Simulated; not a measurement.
Hs III, configuration [Rn] 5f14 6d5 7s1 (the NIST ground configuration).

Calculated with a radial shooting solver on a logarithmic mesh with Libxc functionals: scalar-relativistic Kohn-Sham, r2SCAN, spin-polarised, spherical densities, finite nucleus; open shells are filled with parallel spins first (spin-orbit coupling, left out, can overturn this in heavy ions); meta-GGA in the generalised Kohn-Sham scheme; Fermi nuclear charge, rms radius 5.97 fm (estimated from 0.836 A^(1/3) + 0.57 fm).

Energy parts (eV):
| part | energy |
|---|---|
| total | -1157292.40 |
| kinetic | 1486491.47 |
| electron-nucleus | -3041821.47 |
| Hartree | 415337.20 |
| exchange-correlation | -17299.60 |

Orbitals (lengths in bohr, moments of r in powers of bohr; r(90%) holds 90 % of the orbital's charge):
orbital  occ.  eigenvalue (eV)       <r^4>  r(90%)
1s up       1        -174320.3   7.846e-08  0.0199
1s down     1        -174320.3   7.846e-08  0.0199
2s up       1        -34914.99   9.792e-06  0.0696
2s down     1        -34914.76   9.792e-06  0.0696
2p up       3        -26902.42  0.00001108  0.0717
2p down     3        -26902.22  0.00001108  0.0717
3s up       1        -9288.917   0.0003462   0.169
3s down     1        -9288.885   0.0003462   0.169
3p up       3        -7133.672   0.0004874   0.185
3p down     3        -7133.634   0.0004874   0.185
3d up       5        -5717.136   0.0003899   0.175
3d down     5        -5717.006   0.0003900   0.175
4s up       1        -2615.594    0.006515   0.350
4s down     1        -2615.439    0.006515   0.350
4p up       3        -1915.605     0.01015   0.391
4p down     3        -1915.493     0.01014   0.391
4d up       5        -1373.536     0.01239   0.413
4d down     5        -1373.382     0.01239   0.413
4f up       7        -855.5871     0.01166   0.408
4f down     7        -855.4271     0.01165   0.408
5s up       1        -663.7738     0.09916   0.688
5s down     1        -663.3112     0.09926   0.688
5p up       3        -435.3632      0.1755   0.794
5p down     3        -434.9919      0.1757   0.794
5d up       5        -241.5015      0.3131   0.920
5d down     5        -241.1825      0.3119   0.919
5f up       7         -63.1552       1.036    1.23
5f down     7         -62.4251      0.9619    1.21
6s up       1        -126.1025       2.020    1.46
6s down     1        -124.7233       1.916    1.44
6p up       3         -68.7546       5.302    1.87
6p down     3         -65.5059       4.780    1.82
6d up       5         -24.8870       25.84    2.79
6d down     0         -19.5092       27.90    2.83
7s up       1         -25.5275       62.64    3.46
7s down     0         -19.5958       83.44    3.73

The highest occupied level is 6d up at -24.887 eV. For comparison, the ionisation energy in NIST's Atomic Spectra Database is 29.3 eV (semi-empirical). In exact Kohn-Sham theory the highest level is minus the ionisation energy, but local and semilocal functionals leave it too shallow, through self-interaction and a potential that decays too fast; potentials with the right tail come closer. Spin moment in Bohr magnetons: 6. The density falls to 0.001 e/bohr^3 at r = 3.92 bohr.

Time and hardware: the run behind this took 0.44 s of wall time on one thread (processor not recorded).
